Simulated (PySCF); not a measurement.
PySCF input for CaCl₂, SMILES [Cl][Ca][Cl] (connectivity only; charge and spin as stated), charge +1, multiplicity 2, PBE0/def2-TZVPD. Geometry: PBE-D3(BJ)/def2-TZVP. The spin state was assumed, not searched. The isomer is the one that the SMILES or the coordinates give; other isomers of the formula were not compared.

```python
import numpy as np
from pyscf import gto, scf, dft, lo
from pyscf.data import radii
from pyscf.prop.polarizability import uks as pol

mol = gto.M(
    atom='''
    Ca    0.00000000    0.00000000    1.31021204
    Cl    0.00000000    1.36272725   -0.77071297
    Cl    0.00000000   -1.36272725   -0.77071297
    ''',
    basis='def2-TZVPD',
    charge=1,
    spin=1,
    max_memory=1600,
    verbose=4,
)
mf = dft.UKS(mol, xc='pbe0').density_fit(auxbasis='def2-universal-jkfit')
mf.grids.level = 3
mf.conv_tol = 1e-10
mf.max_cycle = 100
mf.kernel()
fine, coarse = mf.grids, dft.Grids(mol).set(level=1).build(with_non0tab=True)
for _ in range(3):  # follow internal instabilities
    mf.grids = coarse
    mo, _, stable, _ = mf.stability(return_status=True, nroots=4)
    mf.grids = fine
    if stable:
        break
    mf.kernel(mf.make_rdm1(mo, mf.mo_occ))
mf.analyze()

# [left out here: the lines that compute and print the populations, bond orders and multipoles]
```

Output:

```
PySCF version 2.14.0

[INPUT] verbose = 4
[INPUT] num. atoms = 3
[INPUT] num. electrons = 53
[INPUT] charge = 1
[INPUT] spin (= nelec alpha-beta = 2S) = 1
[INPUT] symmetry False subgroup None
[INPUT] Mole.unit = angstrom
[INPUT] Symbol           X                Y                Z      unit          X                Y                Z       unit  Magmom
[INPUT]  1 Ca     0.000000000000   0.000000000000   1.310212040000 AA    0.000000000000   0.000000000000   2.475941920708 Bohr   0.0
[INPUT]  2 Cl     0.000000000000   1.362727250000  -0.770712970000 AA    0.000000000000   2.575181284982  -1.456436433950 Bohr   0.0
[INPUT]  3 Cl     0.000000000000  -1.362727250000  -0.770712970000 AA    0.000000000000  -2.575181284982  -1.456436433950 Bohr   0.0

nuclear repulsion = 200.776516431187
number of shells = 46
number of NR pGTOs = 217
number of NR cGTOs = 128
basis = def2-TZVPD
ecp = {}


[settings echo left out]
init E= -1597.62364870819
  alpha nocc = 27  HOMO = -0.334681051632835  LUMO = -0.125696970580183
  beta  nocc = 26  HOMO = -0.381980658545773  LUMO = -0.334681051632835

WARN: HOMO -0.334681051632835 >= LUMO -0.334681051632835

cycle= 1 E= -1597.33669850266  delta_E= 0.287  |g|= 0.172  |ddm|= 1.47
  alpha nocc = 27  HOMO = -0.445757974633336  LUMO = -0.27825261847352
  beta  nocc = 26  HOMO = -0.455999881969895  LUMO = -0.330452525046951
  HOMO = -0.445757974633  LUMO = -0.330452525047  gap/eV = 3.13762
cycle= 2 E= -1597.33996756171  delta_E= -0.00327  |g|= 0.192  |ddm|= 0.39
  alpha nocc = 27  HOMO = -0.484757881272018  LUMO = -0.255317364225032
  beta  nocc = 26  HOMO = -0.490790111939273  LUMO = -0.364025180729804
  HOMO = -0.484757881272  LUMO = -0.36402518073  gap/eV = 3.28530
cycle= 3 E= -1597.36185801172  delta_E= -0.0219  |g|= 0.0239  |ddm|= 0.203
  alpha nocc = 27  HOMO = -0.485558174495214  LUMO = -0.252868976176103
  beta  nocc = 26  HOMO = -0.490983123235367  LUMO = -0.361145968812469
  HOMO = -0.485558174495  LUMO = -0.361145968812  gap/eV = 3.38543
[...]
spin_pop of  0 Ca 3px      -0.00000
spin_pop of  0 Ca 3py       0.00000
spin_pop of  0 Ca 3pz       0.00000
spin_pop of  0 Ca 4px      -0.00014
spin_pop of  0 Ca 4py       0.00007
spin_pop of  0 Ca 4pz       0.00008
spin_pop of  0 Ca 5px      -0.00003
spin_pop of  0 Ca 5py      -0.00008
spin_pop of  0 Ca 5pz      -0.00005
spin_pop of  0 Ca 6px      -0.00001
spin_pop of  0 Ca 6py       0.00017
spin_pop of  0 Ca 6pz       0.00003
spin_pop of  0 Ca 3dxy     -0.00073
spin_pop of  0 Ca 3dyz      0.00162
spin_pop of  0 Ca 3dz^2    -0.00474
spin_pop of  0 Ca 3dxz     -0.00085
spin_pop of  0 Ca 3dx2-y2   -0.00135
spin_pop of  0 Ca 4dxy     -0.00037
spin_pop of  0 Ca 4dyz      0.00013
spin_pop of  0 Ca 4dz^2    -0.00097
spin_pop of  0 Ca 4dxz     -0.00028
spin_pop of  0 Ca 4dx2-y2   -0.00045
spin_pop of  0 Ca 5dxy     -0.00000
spin_pop of  0 Ca 5dyz      0.00013
spin_pop of  0 Ca 5dz^2    -0.00019
spin_pop of  0 Ca 5dxz     -0.00002
spin_pop of  0 Ca 5dx2-y2   -0.00007
spin_pop of  1 Cl 1s       -0.00000
spin_pop of  1 Cl 2s       -0.00000
spin_pop of  1 Cl 3s        0.00396
spin_pop of  1 Cl 4s        0.00000
spin_pop of  1 Cl 5s       -0.00003
spin_pop of  1 Cl 6s       -0.00004
spin_pop of  1 Cl 2px       0.00000
spin_pop of  1 Cl 2py       0.00002
spin_pop of  1 Cl 2pz       0.00000
spin_pop of  1 Cl 3px       0.00162
spin_pop of  1 Cl 3py       0.47674
spin_pop of  1 Cl 3pz       0.02565
spin_pop of  1 Cl 4px      -0.00014
spin_pop of  1 Cl 4py       0.00025
spin_pop of  1 Cl 4pz       0.00004
spin_pop of  1 Cl 5px       0.00000
spin_pop of  1 Cl 5py      -0.00013
spin_pop of  1 Cl 5pz       0.00001
spin_pop of  1 Cl 6px      -0.00002
spin_pop of  1 Cl 6py      -0.00007
spin_pop of  1 Cl 6pz      -0.00004
spin_pop of  1 Cl 7px      -0.00000
spin_pop of  1 Cl 7py      -0.00001
spin_pop of  1 Cl 7pz      -0.00001
spin_pop of  1 Cl 3dxy      0.00008
spin_pop of  1 Cl 3dyz      0.00085
spin_pop of  1 Cl 3dz^2    -0.00091
spin_pop of  1 Cl 3dxz     -0.00014
spin_pop of  1 Cl 3dx2-y2   -0.00084
spin_pop of  1 Cl 4dxy     -0.00009
spin_pop of  1 Cl 4dyz      0.00002
spin_pop of  1 Cl 4dz^2    -0.00016
spin_pop of  1 Cl 4dxz     -0.00006
spin_pop of  1 Cl 4dx2-y2   -0.00018
spin_pop of  1 Cl 5dxy     -0.00002
spin_pop of  1 Cl 5dyz      0.00001
spin_pop of  1 Cl 5dz^2     0.00004
spin_pop of  1 Cl 5dxz     -0.00003
spin_pop of  1 Cl 5dx2-y2   -0.00001
spin_pop of  1 Cl 4f-3      0.00005
spin_pop of  1 Cl 4f-2     -0.00002
spin_pop of  1 Cl 4f-1     -0.00003
spin_pop of  1 Cl 4f+0     -0.00005
spin_pop of  1 Cl 4f+1     -0.00002
spin_pop of  1 Cl 4f+2      0.00003
spin_pop of  1 Cl 4f+3      0.00006
spin_pop of  2 Cl 1s       -0.00000
spin_pop of  2 Cl 2s       -0.00000
spin_pop of  2 Cl 3s        0.00396
spin_pop of  2 Cl 4s        0.00000
spin_pop of  2 Cl 5s       -0.00003
spin_pop of  2 Cl 6s       -0.00004
spin_pop of  2 Cl 2px       0.00000
spin_pop of  2 Cl 2py       0.00002
spin_pop of  2 Cl 2pz       0.00000
spin_pop of  2 Cl 3px       0.00162
spin_pop of  2 Cl 3py       0.47674
spin_pop of  2 Cl 3pz       0.02565
spin_pop of  2 Cl 4px      -0.00014
spin_pop of  2 Cl 4py       0.00025
spin_pop of  2 Cl 4pz       0.00004
spin_pop of  2 Cl 5px       0.00000
spin_pop of  2 Cl 5py      -0.00013
spin_pop of  2 Cl 5pz       0.00001
spin_pop of  2 Cl 6px      -0.00002
spin_pop of  2 Cl 6py      -0.00007
spin_pop of  2 Cl 6pz      -0.00004
spin_pop of  2 Cl 7px      -0.00000
spin_pop of  2 Cl 7py      -0.00001
spin_pop of  2 Cl 7pz      -0.00001
spin_pop of  2 Cl 3dxy      0.00008
spin_pop of  2 Cl 3dyz      0.00085
spin_pop of  2 Cl 3dz^2    -0.00091
spin_pop of  2 Cl 3dxz     -0.00014
spin_pop of  2 Cl 3dx2-y2   -0.00084
spin_pop of  2 Cl 4dxy     -0.00009
spin_pop of  2 Cl 4dyz      0.00002
spin_pop of  2 Cl 4dz^2    -0.00016
spin_pop of  2 Cl 4dxz     -0.00006
spin_pop of  2 Cl 4dx2-y2   -0.00018
spin_pop of  2 Cl 5dxy     -0.00002
spin_pop of  2 Cl 5dyz      0.00001
spin_pop of  2 Cl 5dz^2     0.00004
spin_pop of  2 Cl 5dxz     -0.00003
spin_pop of  2 Cl 5dx2-y2   -0.00001
spin_pop of  2 Cl 4f-3      0.00005
spin_pop of  2 Cl 4f-2     -0.00002
spin_pop of  2 Cl 4f-1     -0.00003
spin_pop of  2 Cl 4f+0     -0.00005
spin_pop of  2 Cl 4f+1     -0.00002
spin_pop of  2 Cl 4f+2      0.00003
spin_pop of  2 Cl 4f+3      0.00006
 ** Mulliken Spin Density (per atom)  **
spin density of  0 Ca =     -0.01274
spin density of  1 Cl =      0.50637
spin density of  2 Cl =      0.50637
 ** Mulliken pop alpha/beta on meta-lowdin orthogonal AOs **
 ** Mulliken pop       alpha | beta **
pop of  0 Ca 1s        1.00000 | 1.00000
pop of  0 Ca 2s        0.99993 | 0.99993
pop of  0 Ca 3s        0.99984 | 0.99984
pop of  0 Ca 4s        0.07229 | 0.07677
pop of  0 Ca 5s        0.00095 | 0.00111
pop of  0 Ca 6s        0.00030 | 0.00031
pop of  0 Ca 2px       0.99999 | 0.99999
pop of  0 Ca 2py       0.99999 | 0.99999
pop of  0 Ca 2pz       0.99998 | 0.99998
pop of  0 Ca 3px       0.99987 | 0.99987
pop of  0 Ca 3py       0.99977 | 0.99977
pop of  0 Ca 3pz       0.99963 | 0.99963
pop of  0 Ca 4px       0.00032 | 0.00046
pop of  0 Ca 4py       0.00028 | 0.00020
pop of  0 Ca 4pz       0.00029 | 0.00021
pop of  0 Ca 5px       0.00047 | 0.00050
pop of  0 Ca 5py       0.00048 | 0.00055
pop of  0 Ca 5pz       0.00022 | 0.00026
pop of  0 Ca 6px       0.00014 | 0.00015
pop of  0 Ca 6py       0.00021 | 0.00004
pop of  0 Ca 6pz       0.00035 | 0.00032
pop of  0 Ca 3dxy      0.00510 | 0.00583
pop of  0 Ca 3dyz      0.03347 | 0.03185
pop of  0 Ca 3dz^2     0.00976 | 0.01450
pop of  0 Ca 3dxz      0.00758 | 0.00842
pop of  0 Ca 3dx2-y2    0.00452 | 0.00587
pop of  0 Ca 4dxy      0.00150 | 0.00187
pop of  0 Ca 4dyz      0.00244 | 0.00231
pop of  0 Ca 4dz^2     0.00068 | 0.00166
pop of  0 Ca 4dxz      0.00122 | 0.00149
pop of  0 Ca 4dx2-y2    0.00071 | 0.00117
pop of  0 Ca 5dxy      0.00024 | 0.00024
pop of  0 Ca 5dyz      0.00237 | 0.00224
pop of  0 Ca 5dz^2     0.00085 | 0.00105
pop of  0 Ca 5dxz      0.00067 | 0.00068
pop of  0 Ca 5dx2-y2    0.00029 | 0.00036
pop of  1 Cl 1s        1.00000 | 1.00000
pop of  1 Cl 2s        0.99988 | 0.99988
pop of  1 Cl 3s        0.98211 | 0.97815
pop of  1 Cl 4s        0.00132 | 0.00132
pop of  1 Cl 5s        0.00016 | 0.00019
pop of  1 Cl 6s        0.00013 | 0.00017
pop of  1 Cl 2px       0.99997 | 0.99997
pop of  1 Cl 2py       0.99997 | 0.99995
pop of  1 Cl 2pz       0.99997 | 0.99997
pop of  1 Cl 3px       0.98651 | 0.98489
pop of  1 Cl 3py       0.98356 | 0.50682
pop of  1 Cl 3pz       0.95641 | 0.93076
pop of  1 Cl 4px       0.00007 | 0.00021
pop of  1 Cl 4py       0.00035 | 0.00011
pop of  1 Cl 4pz       0.00023 | 0.00019
pop of  1 Cl 5px       0.00007 | 0.00006
pop of  1 Cl 5py       0.00033 | 0.00046
pop of  1 Cl 5pz       0.00056 | 0.00055
pop of  1 Cl 6px       0.00015 | 0.00017
pop of  1 Cl 6py       0.00009 | 0.00016
pop of  1 Cl 6pz       0.00023 | 0.00028
pop of  1 Cl 7px       0.00003 | 0.00003
pop of  1 Cl 7py       0.00002 | 0.00003
pop of  1 Cl 7pz       0.00005 | 0.00005
pop of  1 Cl 3dxy      0.00095 | 0.00087
pop of  1 Cl 3dyz      0.00299 | 0.00214
pop of  1 Cl 3dz^2     0.00312 | 0.00403
pop of  1 Cl 3dxz      0.00185 | 0.00199
pop of  1 Cl 3dx2-y2    0.00136 | 0.00220
pop of  1 Cl 4dxy      0.00033 | 0.00042
pop of  1 Cl 4dyz      0.00071 | 0.00069
pop of  1 Cl 4dz^2     0.00093 | 0.00109
pop of  1 Cl 4dxz      0.00102 | 0.00108
pop of  1 Cl 4dx2-y2    0.00017 | 0.00036
pop of  1 Cl 5dxy      0.00010 | 0.00012
pop of  1 Cl 5dyz      0.00010 | 0.00009
pop of  1 Cl 5dz^2     0.00012 | 0.00008
pop of  1 Cl 5dxz      0.00031 | 0.00034
pop of  1 Cl 5dx2-y2    0.00011 | 0.00012
pop of  1 Cl 4f-3      0.00007 | 0.00003
pop of  1 Cl 4f-2      0.00001 | 0.00004
pop of  1 Cl 4f-1      0.00006 | 0.00010
pop of  1 Cl 4f+0      0.00002 | 0.00007
pop of  1 Cl 4f+1      0.00002 | 0.00003
pop of  1 Cl 4f+2      0.00007 | 0.00004
pop of  1 Cl 4f+3      0.00007 | 0.00001
pop of  2 Cl 1s        1.00000 | 1.00000
pop of  2 Cl 2s        0.99988 | 0.99988
pop of  2 Cl 3s        0.98211 | 0.97815
pop of  2 Cl 4s        0.00132 | 0.00132
pop of  2 Cl 5s        0.00016 | 0.00019
pop of  2 Cl 6s        0.00013 | 0.00017
pop of  2 Cl 2px       0.99997 | 0.99997
pop of  2 Cl 2py       0.99997 | 0.99995
pop of  2 Cl 2pz       0.99997 | 0.99997
pop of  2 Cl 3px       0.98651 | 0.98489
pop of  2 Cl 3py       0.98356 | 0.50682
pop of  2 Cl 3pz       0.95641 | 0.93076
pop of  2 Cl 4px       0.00007 | 0.00021
pop of  2 Cl 4py       0.00035 | 0.00011
pop of  2 Cl 4pz       0.00023 | 0.00019
pop of  2 Cl 5px       0.00007 | 0.00006
pop of  2 Cl 5py       0.00033 | 0.00046
pop of  2 Cl 5pz       0.00056 | 0.00055
pop of  2 Cl 6px       0.00015 | 0.00017
pop of  2 Cl 6py       0.00009 | 0.00016
pop of  2 Cl 6pz       0.00023 | 0.00028
pop of  2 Cl 7px       0.00003 | 0.00003
pop of  2 Cl 7py       0.00002 | 0.00003
pop of  2 Cl 7pz       0.00005 | 0.00005
pop of  2 Cl 3dxy      0.00095 | 0.00087
pop of  2 Cl 3dyz      0.00299 | 0.00214
pop of  2 Cl 3dz^2     0.00312 | 0.00403
pop of  2 Cl 3dxz      0.00185 | 0.00199
pop of  2 Cl 3dx2-y2    0.00136 | 0.00220
pop of  2 Cl 4dxy      0.00033 | 0.00042
pop of  2 Cl 4dyz      0.00071 | 0.00069
pop of  2 Cl 4dz^2     0.00093 | 0.00109
pop of  2 Cl 4dxz      0.00102 | 0.00108
pop of  2 Cl 4dx2-y2    0.00017 | 0.00036
pop of  2 Cl 5dxy      0.00010 | 0.00012
pop of  2 Cl 5dyz      0.00010 | 0.00009
pop of  2 Cl 5dz^2     0.00012 | 0.00008
pop of  2 Cl 5dxz      0.00031 | 0.00034
pop of  2 Cl 5dx2-y2    0.00011 | 0.00012
pop of  2 Cl 4f-3      0.00007 | 0.00003
pop of  2 Cl 4f-2      0.00001 | 0.00004
pop of  2 Cl 4f-1      0.00006 | 0.00010
pop of  2 Cl 4f+0      0.00002 | 0.00007
pop of  2 Cl 4f+1      0.00002 | 0.00003
pop of  2 Cl 4f+2      0.00007 | 0.00004
pop of  2 Cl 4f+3      0.00007 | 0.00001
In total            27.00000 | 26.00000
 [note: PySCF takes these on meta-Lowdin orbitals]
 ** Mulliken atomic charges   ( Nelec_alpha | Nelec_beta ) **
charge of  0Ca =      1.69389  (     9.14668      9.15942 )
charge of  1Cl =     -0.34695  (     8.92666      8.42029 )
charge of  2Cl =     -0.34695  (     8.92666      8.42029 )

WARN: System has nonzero charge 1; the dipole moment is origin-dependent.
Location of origin: [0. 0. 0.]

Dipole moment(X, Y, Z, Debye):  0.00000, -0.00000,  9.94851
Mulliken charges [ 1.6091 -0.3045 -0.3045] spin [-0.0151  0.5076  0.5076]
lowdin charges [ 1.1578 -0.0789 -0.0789] spin [-0.0134  0.5067  0.5067]
meta_lowdin charges [ 1.6939 -0.3469 -0.3469] spin [-0.0127  0.5064  0.5064]
bond order Ca1-Cl2: Mayer 0.366, Wiberg (Lowdin) 1.088
bond order Ca1-Cl3: Mayer 0.366, Wiberg (Lowdin) 1.088
bond order Cl2-Cl3: Mayer 0.421, Wiberg (Lowdin) 1.069
dipole / D [ 0.     -0.      9.9485] traceless quadrupole (Buckingham) / D A [[-8.0792 -0.     -0.    ]
 [-0.     -8.7446  0.    ]
 [-0.      0.     16.8238]]
ESP charges [ 1.3542 -0.1771 -0.1771]
Isotropic polarizability 53.9327375831
Polarizability anisotropy 43.4196771932
```

The run converged.

Cost: very roughly 30 core-seconds.
